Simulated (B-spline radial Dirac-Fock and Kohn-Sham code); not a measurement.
## Dipole and non-dipole photoemission parameters of Bk³⁺ 5p3/2

System: berkelium as Bk³⁺, configuration 1s2 2s2 2p6 3s2 3p6 3d10 4s2 4p6 4d10 4f14 5s2 5p6 5d10 5f8 6s2 6p6; threshold 274.2 eV (orbital energy of the model). Level of theory: Dirac-Hartree-Slater photoionisation with a Latter tail; cross sections with all multipoles, angular parameters from the dipole term and its interference with E2; an atomic code on a B-spline grid.

For linearly polarised light dσ/dΩ = σ/(4π) [1 + β P₂(cos θ) + (δ + γ cos²θ) sin θ cos φ], with θ from the polarisation vector and φ the angle between the beam and the projection of the electron momentum on the plane normal to the polarisation.

| hν (eV) | σ (kb) | β | γ | δ |
| --- | --- | --- | --- | --- |
| 312 | 237 | -0.677 | 0.066 | 0.008 |
| 342 | 213 | -0.612 | -0.040 | 0.029 |
| 470 | 153 | -0.133 | -0.101 | 0.072 |
| 623 | ? | ? | ? | ? |
| 888 | 73.9 | 0.740 | 0.274 | 0.042 |
| 1130 | 53.8 | 0.966 | 0.350 | 0.024 |
| 1253.6 | 46.5 | 1.050 | 0.364 | 0.018 |
| 1450 | 37.4 | 1.155 | 0.364 | 0.009 |
| 1620 | 31.5 | 1.227 | 0.348 | 0.004 |
| 1980 | 23.0 | 1.342 | 0.292 | -0.003 |
| 2420 | 16.6 | 1.439 | 0.215 | -0.006 |
| 2620 | 14.6 | 1.473 | 0.180 | -0.007 |
| 2800 | 13.0 | 1.499 | 0.151 | -0.007 |
| 4390 | 5.81 | 1.644 | -0.022 | 0.000 |
| 4600 | 5.32 | 1.656 | -0.033 | 0.001 |
| 5350 | 3.99 | 1.690 | -0.052 | 0.006 |
| 6000 | 3.19 | 1.712 | -0.050 | 0.009 |
| 9251.7 | 1.30 | 1.769 | 0.135 | 0.025 |
| 12000 | 0.732 | 1.783 | 0.392 | 0.033 |

Question: Give the values at 623 eV.

Answer: σ = 113 kb, β = 0.306, γ = 0.067, δ = 0.066.

Values without a named source are computed, but for edge energies of neutral atoms, which are taken from tables.
